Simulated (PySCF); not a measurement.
Species: C₂H₁₀GaN.
Numbering: `[CH3:1][NH+:2]([CH3:3])[GaH3-:4]` (hydrogens: H5, H6, H7 on C1; H8 on N2; H9, H10, H11 on C3; H12, H13, H14 on Ga4)

Computed by this run: PySCF 2.14.0, PBE0-D3(BJ)/def2-SVP geometry optimisation, gas phase; density fitting, grid level 1; the optimiser is geomeTRIC in internal coordinates, started from a UFF structure with every atom displaced at random (about 0.03 Å).

Step 0: E = -56083.7756 eV
```
atom  x, y, z in Å  |  force x, y, z in eV/Å
C1     -0.4940    1.1712   -0.6882   -2.801   4.805  -0.980
N2     -0.2563    0.1523    0.2325   -0.186  -1.559   0.720
C3     -1.1263   -1.0216   -0.0642    1.501  -0.713   3.529
Ga4     1.7328   -0.2817    0.1195    1.118  -1.297   0.506
H5     -1.6346    1.5161   -0.6477    1.872  -0.560  -0.023
H6     -0.3597    0.9529   -1.7564    0.489  -0.598   0.190
H7      0.0828    2.1423   -0.4667   -0.472  -1.468  -0.201
H8     -0.4003    0.5133    1.1947   -0.071  -0.458  -0.660
H9     -0.8468   -1.8041    0.7525   -0.516   0.941  -1.524
H10    -0.8841   -1.4093   -1.0339    0.079  -0.258  -0.834
H11    -2.1719   -0.7736    0.0841   -0.575   0.184  -0.312
H12     1.9806   -1.4520    1.2100   -0.314   0.264  -0.116
H13     2.4350    1.0430    0.4389    0.108   0.805   0.216
H14     1.9234   -0.7926   -1.3369   -0.231  -0.090  -0.510
```

Step 1: E = -56084.3573 eV
```
atom  x, y, z in Å  |  force x, y, z in eV/Å
C1     -0.5408    1.2321   -0.6931   -0.661   0.750  -0.512
N2     -0.2561    0.1504    0.2248   -0.195  -0.324   0.067
C3     -1.0946   -1.0380   -0.0095    0.242   0.358   0.307
Ga4     1.7838   -0.3080    0.1152    0.526  -0.284   0.060
H5     -1.5995    1.5740   -0.6841    0.127  -0.298   0.181
H6     -0.3236    0.9280   -1.7259    0.149  -0.130   0.018
H7      0.0665    2.1181   -0.4726    0.231  -0.098   0.106
H8     -0.4027    0.4787    1.1782    0.007  -0.009   0.087
H9     -0.8399   -1.8176    0.7184    0.109  -0.028   0.017
H10    -0.8680   -1.4139   -1.0139   -0.173  -0.061  -0.088
H11    -2.1603   -0.7887    0.1092   -0.090  -0.050  -0.231
H12     1.9140   -1.4519    1.2158   -0.103   0.072  -0.003
H13     2.4248    1.0989    0.4663   -0.078   0.035  -0.008
H14     1.8770   -0.8060   -1.3906   -0.092   0.066  -0.003
```

Q: Estimate the geometry and energy of step 2. (The exact step hangs on the optimiser's Hessian estimate; all steps are aligned on step 1, rigid shifts and turns removed.)

A: E = -56084.4024 eV, largest force 0.199 eV/Å
```
atom  x, y, z in Å  |  force x, y, z in eV/Å
C1     -0.5564    1.2483   -0.7026    0.128  -0.005  -0.112
N2     -0.2492    0.1578    0.2161   -0.138  -0.088   0.006
C3     -1.0813   -1.0260   -0.0068    0.041   0.131  -0.015
Ga4     1.8131   -0.3239    0.1162    0.128  -0.046  -0.010
H5     -1.6116    1.5480   -0.6589   -0.197   0.020   0.024
H6     -0.3208    0.9229   -1.7266   -0.008   0.026   0.009
H7      0.0760    2.1121   -0.4674    0.046   0.058   0.005
H8     -0.3921    0.4811    1.1729    0.028   0.012   0.036
H9     -0.8107   -1.7993    0.7193    0.025  -0.096   0.067
H10    -0.8772   -1.4156   -1.0148   -0.042   0.000   0.017
H11    -2.1558   -0.7934    0.0889   -0.001  -0.016  -0.054
H12     1.8733   -1.4511    1.2292   -0.005   0.005   0.022
H13     2.4180    1.1016    0.4702   -0.012  -0.039  -0.022
H14     1.8552   -0.8063   -1.3973    0.007   0.038   0.027
```

The energy changes by -0.0451 eV. The first-order estimate −F·Δx gives -0.0818 eV and the mean of the old and new forces, exact on a quadratic surface, -0.0444 eV. The step makes an angle of 55° with the force vector and moves no atom by more than 0.043 Å.

What follows is the cost of the whole optimisation. On an Arm Neoverse V1 with one thread, no GPU, on a shared host, this took 39 s of wall time and 0.53 GiB of memory at its peak.
